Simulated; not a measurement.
Group IV nanocrystal family: PBE0-D4/def2-TZVP single points on relaxed structures, gas phase. Core potentials for Sn, no spin–orbit coupling. A negative affinity means that the extra electron isn't bound at that geometry and level; within about 0.2 eV of zero the sign isn't settled. Binding counts from free atoms in the multiplicity of their measured ground term, without zero-point energy. Sets without diffuse functions give affinities that are too small. A dash marks a value that wasn't run or was left out as unsound. The structures are stationary points that may keep the symmetry of their start. Remarks come from the PBE and PBE0 runs and from stability tests at other levels; not every state was tested. A HOMO above zero means that the electron is unbound at that level and held by the basis, or that self-interaction error raises the level; the energy of removing that electron tells which. HOMO above LUMO (over both spins in singlets and doublets, within one spin in higher multiplets; at PBE or PBE0), or a gap under 0.15 eV within one spin, warns that the state may not be the lowest or that an electron is smeared out.

Q: Estimate the order by binding per atom (eV), lowest first.
A. Ge19H28 (singlet)
B. Sn27H34 (singlet)
C. Sn19H28 (singlet)
D. C9H16 (singlet)
E. Si14H20 (singlet)
F. C18H24 (singlet)

A: C (2.45), B (2.50), A (2.88), E (3.25), D (4.41), F (4.77).

In full:

```csv
species,atoms,state,geometry,HOMO (eV),LUMO (eV),gap (eV),vertical IE (eV),vertical EA (eV),binding per atom (eV),point group (within 0.1 Å),remarks
Si14H20,34,singlet,PBE-D4/def2-SVP,-7.28,-1.35,5.93,8.47,0.40,3.25,D3d,"HOMO above zero (-1 doublet), gap within one spin near zero at PBE or PBE0 (-1 doublet)"
Si13H20,33,singlet,PBE-D4/def2-SVP,-7.38,-1.30,6.08,8.60,0.33,3.20,Cs,"HOMO above zero (-1 doublet), gap within one spin near zero at PBE or PBE0 (-1 doublet)"
Ge19H28,47,singlet,PBE-D4/def2-SVP,-6.88,-1.24,5.65,7.91,0.39,2.88,C3v,"gap within one spin near zero at PBE or PBE0 (+1 doublet), HOMO above LUMO (+1 doublet), HOMO above zero (-1 doublet), gap within one spin near zero at PBE or PBE0 (-1 doublet)"
Sn19H28,47,singlet,PBE-D4/def2-SVP,-6.60,-2.35,4.26,–,–,2.45,C3v,gap within one spin near zero at PBE or PBE0 (+1 doublet)
C9H16,25,singlet,PBE-D4/def2-SVP,-7.81,0.92,8.73,9.62,-2.05,4.41,Cs,"gap within one spin near zero at PBE or PBE0 (+1 doublet), HOMO above zero (-1 doublet)"
Sn27H34,61,singlet,r2SCAN-D4/def2-SVP,-6.43,-2.36,4.07,–,–,2.50,–,"gap within one spin near zero at PBE or PBE0 (+1 doublet), HOMO above LUMO (+1 doublet), gap within one spin near zero at PBE or PBE0 (-1 doublet)"
C18H24,42,singlet,r2SCAN-D4/def2-SVP,-7.00,0.61,7.60,8.47,-1.61,4.77,D3h,"gap within one spin near zero at PBE or PBE0 (+1 doublet), HOMO above LUMO (+1 doublet), HOMO above zero (-1 doublet)"
```

The gap (eV) runs from 4.07 (Sn27H34) to 8.73 (C9H16). The vertical IE (eV) runs from 7.91 (Ge19H28) to 9.62 (C9H16). The vertical EA (eV) runs from -2.05 (C9H16) to 0.40 (Si14H20).

Wall times, where recorded: PBE0-D4/def2-SVP single point (3 runs, 34 to 61 atoms), 7 to 25 s each; PBE0-D4/def2-TZVP single point (22 runs, 25 to 61 atoms), 3 to 60 s each; PBE-D4/def2-SVP relaxation (5 runs, 25 to 47 atoms), 6.5 to 68 s each; r2SCAN-D4/def2-SVP relaxation (2 runs, 42 to 61 atoms), 29 to 59 s each. They ran on one NVIDIA H100 GPU, with 2 to 11 threads of AMD EPYC 7R13. Launch command of the longest: `dft run in.yaml --threads 5 --pin off --events-out ev --progress --plain --max-ram 66560MiB --backend cuda --devices 0, --max-vram 37GiB`. Each time covers all that its run computed. The hosts and some GPUs were shared, and the program was a development build.
